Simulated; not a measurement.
Br6+, configuration [Ar] 3d10 4s1. All-electron calculation, Dirac Kohn-Sham, PBE, spin-unpolarised, spherical densities, point nucleus. Program: a radial shooting solver on a logarithmic mesh with Libxc functionals.

Spin-orbit splittings of the eigenvalues, e(l+1/2) - e(l-1/2), with zeta = 2 splitting/(2l+1) and mean radii in bohr:

[
 {"shell": "2p", "occ.": "6", "splitting (eV)": "47.54", "zeta (eV)": "31.70", "<r> j=l-1/2": "0.1627", "<r> j=l+1/2": "0.1666"},
 {"shell": "3p", "occ.": "6", "splitting (eV)": "6.885", "zeta (eV)": "4.590", "<r> j=l-1/2": "0.5545", "<r> j=l+1/2": "0.5647"},
 {"shell": "3d", "occ.": "10", "splitting (eV)": "1.111", "zeta (eV)": "0.4442", "<r> j=l-1/2": "0.5769", "<r> j=l+1/2": "0.5806"}
]

Time and hardware: the run behind this took 0.1 s of wall time on one thread (processor not recorded).
